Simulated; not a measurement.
`Cl[SiH2]I` + `CO[SiH2][Se]C` → `C[SiH](Cl)I` + `C[Se][SiH2]O`  (redistribution)

Computed with an electronic-structure code on PBE0-D4/def2-TZVP structures; ΔE is electronic, products minus reactants. CCSD(T)/CBS is the MP2 limit (def2-TZVPP, def2-QZVPP) plus CCSD(T) − MP2 in def2-TZVPP, frozen cores. DFT in def2-TZVPP. B3LYP here is the variant with VWN-RPA as its local correlation; programs differ in this. def2 core potentials past Kr. For I, Se outer-core shells are correlated without core-valence functions, which leaves a few kJ/mol of doubt a bond. Scalar relativity is left out up to krypton. One conformer a species, not always the lowest.

CCSD(T)/CBS gives -1.11 eV.

(1) Another level gave -1.09 eV. Which?
A. B3LYP-D4/def2-TZVPP
B. PBE0/def2-TZVPP
C. MP2/def2-TZVPP
D. HF/def2-TZVPP

Largest T1 diagnostic among the species: 0.010.

## Answers

(1) B. PBE0 -1.09, B3LYP-D4 -1.02, MP2/def2-TZVPP -1.16, HF/def2-TZVPP -0.96 eV.

In def2-TZVPP, CCSD(T) changes the Hartree–Fock value by −0.11 eV (the triples alone add −0.01 eV) and MP2 changes it by −0.20 eV.

CCSD(T)/CBS has its own doubt, a few kJ/mol and more with outer-core shells, so smaller differences from it don't rank the levels.

Wall times of runs on species here: CCSD(T)/def2-TZVPP single point (4 runs), 5.5 s to 2 min each. They ran on 2 to 4 threads of AMD EPYC 7R13 or Arm Neoverse V2 (where recorded), plus one NVIDIA H100 GPU for one of the runs. Some shared hosts and GPUs; development build.
